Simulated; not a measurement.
Final energies of OsH4 in kcal/mol relative to the state "singlet", each level at its own relaxed geometry (unnamed code in def2-TZVP with def2 ECPs; no orbitals frozen; open shells unrestricted; singlets unrestricted at r2SCANh, unrestricted at CAM-B3LYP, restricted at MP2, restricted at CCSD(T)). Saddle points were followed down their imaginary modes. A star marks a level that ends at another structure (bonds, symmetry or shape) than CCSD(T). A few starts can't show that the lowest structure is among them.

The multiplicity alone is fixed; the levels may sit in different spatial states of the open shells.

CCSD(T) started from a stationary point reached with r2SCANh/def2-TZVP with def2 ECPs; MP2 started from a stationary point reached with r2SCANh/def2-TZVP with def2 ECPs, and so inherits that basin.

The structure taken as zero, at CCSD(T)/def2-TZVP with def2 ECPs:

```xyz
5

Os     0.0426     0.0218    -0.7143
H      1.2754    -0.0099     0.2552
H     -0.0085     1.2823     0.2180
H     -1.2967    -0.0009     0.1019
H     -0.0128    -1.2932     0.1392
```
Charge 0, spin multiplicity 1.

```json
[
 {"state": "triplet", "ends at CCSD(T) as": "bonds of the start, four-coordinate with largest angles of 143° and 124° (Cs)", "r2SCANh": "18.0", "CAM-B3LYP": "17.6", "MP2": "26.4", "CCSD(T)": "…"},
 {"state": "singlet", "ends at CCSD(T) as": "bonds of the start, four-coordinate with largest angles of 110° and 110° (C4v)", "r2SCANh": "0.0", "CAM-B3LYP": "0.0", "MP2": "0.0", "CCSD(T)": "0.0"},
 {"state": "quintet", "ends at CCSD(T) as": "bonds of the start, four-coordinate with largest angles of 143° and 139° (Cs)", "r2SCANh": "38.3*", "CAM-B3LYP": "40.4", "MP2": "51.0*", "CCSD(T)": "…"}
]
```

Task: Estimate the withheld CCSD(T) energies.

Result: 
- triplet, CCSD(T): 19.9
- quintet, CCSD(T): 38.5

* quintet, r2SCANh: same bonds, four-coordinate with largest angles of 140° and 140° (Cs); against CCSD(T): sorted bond angles differing by up to 33°.
* quintet, MP2: same bonds, four-coordinate with largest angles of 136° and 136° (Cs); against CCSD(T): sorted bond angles differing by up to 36°.

Frozen orbitals beyond the core potentials: 0. Spin–orbit coupling is left out, which matters for heavy atoms.
